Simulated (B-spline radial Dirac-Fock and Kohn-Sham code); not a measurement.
## Magnetic form factor of the 3d shell of No⁸⁰⁺

System: No⁸⁰⁺, 1s2 2s2 2p6 3s2 3p6 3d4.

These are calculated numbers from a radial B-spline solver; the model is Dirac-Fock densities. ⟨j_K⟩ is the integral of the 3d radial density with the spherical Bessel function j_K(4πsr), s = sin θ/λ.

```csv
s (Å⁻¹),⟨j0⟩,⟨j2⟩,⟨j4⟩
0,1.0000,0.0000,0.0000
0.05,0.9997,0.0001,0.0000
0.1,0.9989,0.0004,0.0000
0.15,0.9975,0.0010,0.0000
0.2,0.9956,0.0018,0.0000
0.25,0.9931,0.0027,0.0000
0.3,0.9901,0.0039,0.0000
0.35,0.9866,0.0053,0.0000
0.4,0.9825,0.0070,0.0000
0.45,0.9779,0.0088,0.0000
0.5,0.9728,0.0108,0.0000
0.6,0.9611,0.0154,0.0001
0.7,0.9474,0.0208,0.0002
0.8,0.9319,0.0268,0.0003
0.9,0.9146,0.0335,0.0005
1,0.8956,0.0408,0.0007
1.1,0.8751,0.0485,0.0010
1.2,0.8532,0.0567,0.0014
1.4,0.8056,0.0742,0.0026
1.6,0.7540,0.0925,0.0042
```

Radial moments of the shell: ⟨r²⟩ = 0.01496, ⟨r⁴⟩ = 0.0003741, ⟨r⁶⟩ = 1.407e-05 in powers of bohr.
